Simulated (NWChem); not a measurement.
```json
[
 {"": "A", "SMILES": "[Ge]([OH])[Br]", "formula": "GeHOBr, singlet", "geometry optimised at": "PBE0/def2-SVP"},
 {"": "B", "SMILES": "[AlH2][N]=C=O", "formula": "CH2AlNO", "geometry optimised at": "PBE-D3(BJ)/def2-SVP"},
 {"": "C", "SMILES": "[Si@@H](Cl)(F)C", "formula": "CH4ClFSi", "geometry optimised at": "PBE-D3(BJ)/def2-SVP"},
 {"": "D", "SMILES": "S[Si]Br", "formula": "SiHSBr, singlet", "geometry optimised at": "PBE0/def2-SVP"}
]
```

Question: Rank by vertical ionisation energy (ΔSCF), lowest first, as NWChem gives it at LRC-wPBEh/def2-SVP. Flexible species stand in one conformer each, which need not be the lowest.

Answer: D (9.36 eV), A (9.79 eV), B (10.60 eV), C (11.36 eV)
